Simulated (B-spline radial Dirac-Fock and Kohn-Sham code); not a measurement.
Binding energies of U²²⁺

System: the U²²⁺ ion, configuration [Xe] 4f14 5d2; nuclear rms radius 5.8571 fm (A = 238).

The computed values come from a radial finite-basis atomic code: Dirac-Fock (average of configuration) total-energy differences with a finite nucleus, the Breit interaction including its frequency dependence, and self-energy and vacuum-polarisation corrections. Correlation and solid-state effects are left out. Energies are counted from the vacuum level.

All terms are in eV, carry their sign (relaxation lowers the binding energy) and add up to the binding energy; ⟨r⟩ is the mean radius of the orbital in the initial state.

```tsv
subshell	−ε (Koopmans)	relaxation	Gaunt	retardation	QED	binding energy	⟨r⟩ (bohr)
K (1s)	116955.1	-92.80	-531.61	51.44	-256.11	116126.0	0.014
L1 (2s)	22449.0	-51.22	-64.69	5.03	-42.36	22295.7	0.057
L2 (2p1/2)	21639.8	-56.95	-108.93	10.41	-3.29	21481.0	0.046
L3 (2p3/2)	17807.6	-50.97	-69.13	16.42	-5.50	17698.4	0.056
M1 (3s)	6126.0	-24.86	-12.96	1.02	-9.98	6079.2	0.147
M2 (3p1/2)	5759.3	-26.39	-21.77	1.73	-1.07	5711.8	0.138
M3 (3p3/2)	4865.9	-23.21	-13.40	3.35	-1.48	4831.2	0.156
M4 (3d3/2)	4287.8	-26.75	-9.85	0.98	0.70	4252.8	0.135
M5 (3d5/2)	4107.8	-25.70	-6.96	1.07	0.25	4076.4	0.140
N1 (4s)	1969.6	-7.33	-3.16	0.27	-2.66	1956.7	0.319
N2 (4p1/2)	1802.7	-7.49	-5.29	0.42	-0.23	1790.1	0.317
N3 (4p3/2)	1565.2	-6.04	-3.02	0.84	-0.34	1556.6	0.352
N4 (4d3/2)	1297.6	-6.39	-1.81	0.17	0.21	1289.8	0.348
N5 (4d5/2)	1253.4	-5.96	-1.11	0.19	0.10	1246.6	0.359
N6 (4f5/2)	903.2	-6.72	-0.14	-0.05	0.19	896.5	0.345
N7 (4f7/2)	891.7	-6.48	0.17	-0.05	0.14	885.5	0.350
O1 (5s)	797.2	-0.96	-0.89	0.08	-0.73	794.7	0.643
O2 (5p1/2)	724.1	-0.96	-1.39	0.11	-0.05	721.8	0.661
O3 (5p3/2)	659.4	-0.73	-0.80	0.23	-0.08	658.0	0.719
O4,5 (5d)	549.8	-0.57	-0.32	0.05	0.04	549.0	0.781
```

For the deepest level, K (1s), the Breit terms make up -0.413 % of the binding energy, QED -0.221 % and orbital relaxation -0.080 %.

Going to the tabulated ground configuration of the next ion removes an electron from O4,5 (5d), computed at 549.0 eV. NIST lists 557 ± 4 eV as the ionisation energy of this species (theoretical), +7.98 eV from the computed value. Where a p, d or f shell is open in either ion the computed value averages over both j values and all terms, while the table refers to the lowest levels; that difference holds spin-orbit splitting (largest in heavy or highly charged ions), term energies where several electrons share open shells, and correlation, and it can reach 10 % or more.
